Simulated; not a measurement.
Values are calculated unless marked as measured or tabulated.
Correlation energies from several functionals, in hartree. Species: Si2+ [Ne] 3s2; N4+ [He] 2s1; Ac3+ [Rn]. Code: a radial shooting solver on a logarithmic mesh with Libxc functionals. Model: non-relativistic Kohn-Sham, r2SCAN, spin-polarised, spherical densities, point nucleus; meta-GGA in the generalised Kohn-Sham scheme. Every spin shell is full or empty, so the densities are truly spherical. Functionals are evaluated on that one density, not self-consistently.

| functional | Si2+ | N4+ | Ac3+ |
|---|---|---|---|
| PW92 | -0.96774 | -0.21462 | -9.1862 |
| VWN5 | -0.97237 | -0.21565 | -9.2224 |
| Wigner | -0.62333 | -0.11375 | -4.6734 |
| Chachiyo | -0.95044 | -0.21101 | -9.0906 |
| PBE | -0.43393 | -0.057131 | -5.4278 |
| PBEsol | -0.51419 | -0.073917 | -6.0665 |
| LYP | -0.49707 | -0.074395 | -4.7385 |
| P86 | -0.49563 | -0.066079 | -6.0993 |
| PW91 | -0.48055 | -0.069681 | -5.8230 |
| AM05 | -0.87158 | -0.18790 | -8.6722 |
| OP (B88) | -0.47900 | -0.078139 | -4.6588 |
| TPSS | -0.43861 | -0.055270 | -5.4254 |
| SCAN | -0.43722 | -0.055795 | -5.4438 |
| B95 | -0.51765 | -0.077256 | -6.7827 |
| Tao-Mo | -0.39410 | -0.039838 | -5.3109 |

Cost: 3 timed runs behind this took 0.06 to 0.19 s of wall time each, on one thread (processor not recorded).
